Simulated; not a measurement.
Geometry (Å), basis STO-3G:
```xyz
5

B     -0.91475    -0.10148    -0.02466
N      0.52235    -0.06412     0.01039
H     -1.26973     1.09816     0.00322
H      1.12004     0.76684     0.04962
H      1.06695    -0.90878    -0.00229
```

Output of a run of the program:

```
WARN dft: RAYON_NUM_THREADS=1 ignored (pool sized by the plan → 1); use --threads N
Functional definition: HF
integrals: 0.00 GiB planned
207 factors; integrals over basis functions are off by at most 4.0e-8 eV
mean field: 0.04 GiB planned
mean field evaluation 1: about -2162.0444 eV, gradient 2.2e1 eV
mean field evaluation 2: about -2162.1170 eV, gradient 2.2e1 eV
mean field evaluation 4: about -2164.0737 eV, gradient 1.9e0 eV
mean field evaluation 8: about -2164.1029 eV, gradient 2.3e-5 eV
mean field -2164.10293065 eV, -79.5293158199 hartree, gradient 8.4e-7 eV, S^2 0.000000; 0 other end points of the search recorded, 0 dependent functions left out; unrestricted orbitals would lower it
mean field evaluation 16: about -2164.1873 eV, gradient 6.1e-2 eV
2 core orbitals not correlated
reference -2164.10293065 eV, -79.5293158199 hartree; 6, 6 occupied and 5, 5 virtual orbitals, 207 factors
configuration interaction: 0.07 GiB planned
state -2166.95942112 eV, -79.6342899083 hartree
Total energy: -2166.95942112 eV, -79.6342899083 hartree
```

### Question
Write an input that produces this run.

### Answer
This is not unique; one that fits is 
Input:
```yaml
crystal:
  periodic: [false, false, false]
  atoms:
    - {symbol: B, position_ang: [-0.91474652, -0.10148148, -0.02466265]}
    - {symbol: N, position_ang: [0.52235394, -0.06411667, 0.01039311]}
    - {symbol: H, position_ang: [-1.26973164, 1.09815991, 0.00322334]}
    - {symbol: H, position_ang: [1.12003754, 0.76684294, 0.04962353]}
    - {symbol: H, position_ang: [1.06694913, -0.90877879, -0.00228534]}
basis:
  gaussian:
    orbitals: STO-3G
total_charge: -1
magnetization: {spin_polarized: false}
correlation: {method: fci, electrons: outside_noble_gas}
```
